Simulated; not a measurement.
Consider the redistribution: `C[CH](C)[Ga]([SH])[SH]` + `[OH][SnH2][OH]` → `C[CH](C)[Ga]([OH])[SH]` + `[OH][SnH2][SH]`.

Calculated with an electronic-structure code (gas phase, PBE0-D4/def2-TZVP geometries, no zero-point term in ΔE). CCSD(T)/CBS is the MP2 limit (def2-TZVPP, def2-QZVPP) plus CCSD(T) − MP2 in def2-TZVPP, frozen cores. DFT in def2-TZVPP. Elements past krypton have def2 core potentials. For Ga, Sn outer-core shells are correlated without core-valence functions, which leaves a few kJ/mol of doubt a bond. Scalar relativity is left out up to krypton. Each species was taken in one conformer, which may not be the lowest.

`C[CH](C)[Ga]([SH])[SH]`:

```xyz
15

C     1.137    0.301   -1.340
C     0.623   -0.354   -0.062
C     1.173    0.321    1.186
Ga   -1.355   -0.434   -0.069
S    -2.640    0.275    1.582
S    -2.437   -1.250   -1.812
H     2.232    0.275   -1.373
H     0.840    1.353   -1.401
H     0.768   -0.196   -2.240
H     0.939   -1.405   -0.063
H     0.856    1.366    1.252
H     2.269    0.318    1.178
H     0.853   -0.181    2.104
H    -1.602    0.669    2.340
H    -3.655   -1.057   -1.282
```

`[OH][SnH2][OH]`:

Cartesian coordinates in Å:
```
O -1.424 0.007 -0.900
Sn -0.119 0.072 0.563
O 1.662 -0.151 -0.231
H -1.300 0.702 -1.550
H -0.047 1.615 1.273
H -0.544 -1.257 1.534
H 1.771 -0.988 -0.688
```

`C[CH](C)[Ga]([OH])[SH]`:

Z-matrix (Å, degrees):
```
C
C 1 1.524
H 1 1.096 2 110.7
H 1 1.094 2 111.6 3 -119.2
H 1 1.093 2 112.3 3 120.2
C 2 1.524 1 112.1 3 58.0
Ga 2 1.978 1 111.3 3 -175.7
H 2 1.098 1 108.3 3 -61.4
H 6 1.093 2 112.4 1 -176.8
H 6 1.094 2 111.7 1 62.1
H 6 1.096 2 110.7 1 -57.0
O 7 1.793 2 124.7 1 -150.7
S 7 2.202 2 123.9 1 29.2
H 12 0.959 7 114.2 2 1.3
H 13 1.344 7 92.1 2 179.1
```

`[OH][SnH2][SH]`:

```xyz
7

O    -1.401    0.876    0.522
Sn   -0.049    0.059   -0.645
S     1.382   -1.321    0.697
H    -1.800    0.244    1.125
H    -0.792   -0.989   -1.764
H     0.759    1.404   -1.294
H     1.901   -0.274    1.360
```

| level | ΔE (kcal/mol) |
| --- | --- |
| PBE0-D4 | -0.7 |
| ωB97M-V | -0.8 |
| PBE | -1.1 |
| SCS-MP2/def2-TZVPP | -0.7 |
| CCSD/def2-TZVPP | -0.9 |
| SCS-MP2/def2-QZVPP | -0.7 |
| HF/CBS(def2) | -1.6 |
| MP2/CBS(def2) | -0.4 |

Problem. What does CCSD(T)/CBS give? (Estimate.)

Solution. The calculation gave: -0.5 kcal/mol. The listed levels differ from it by -0.2, -0.3, -0.6, -0.2, -0.4, -0.2, -1.1, 0.1 kcal/mol.

Largest T1 diagnostic among the species: 0.014.

The D4 term adds +0.8 kcal/mol with B3LYP and +0.5 kcal/mol with PBE0; it sums over pairs of atoms, weighted by their polarisabilities, and B3LYP, whose exchange is more repulsive, gets the larger term. In def2-TZVPP, CCSD(T) changes the Hartree–Fock value by +0.7 kcal/mol (the triples alone add +0.2 kcal/mol) and MP2 changes it by +0.8 kcal/mol.

B3LYP here is the variant with VWN-RPA as its local correlation; programs differ in this.

CCSD(T)/CBS has its own doubt, a few kJ/mol and more with outer-core shells, so smaller differences from it don't rank the levels.

Wall-clock times of runs on species here (7 to 15 atoms): PBE0-D4/def2-TZVPP single point (4 runs), 1.1 to 9.5 s each on 2 to 4 threads, plus one NVIDIA H100 GPU for 2 of the runs; B97M-V/def2-TZVPP single point (3 runs), 3 to 5.5 s each on 2 to 4 threads, plus one NVIDIA H100 GPU for one of the runs; wB97M-V/def2-TZVPP single point (4 runs), 4.3 to 16 s each on 2 to 4 threads, plus one NVIDIA H100 GPU for 2 of the runs; CCSD(T)/def2-TZVPP single point (4 runs), 8.5 to 44 s each on 2 to 4 threads, plus one NVIDIA H100 GPU for 2 of the runs; PBE0-D4/def2-TZVP relaxation (4 runs), 22 to 91 s each on 2 to 4 threads, plus one NVIDIA H100 GPU for 2 of the runs; PBE0-D4/def2-TZVP vibrational analysis (3 runs), 40 s to 3.3 min each on 2 to 4 threads, plus one NVIDIA H100 GPU for one of the runs. They ran on various AMD EPYC and Arm Neoverse processors. The hosts and some GPUs were shared, and the program was a development build.
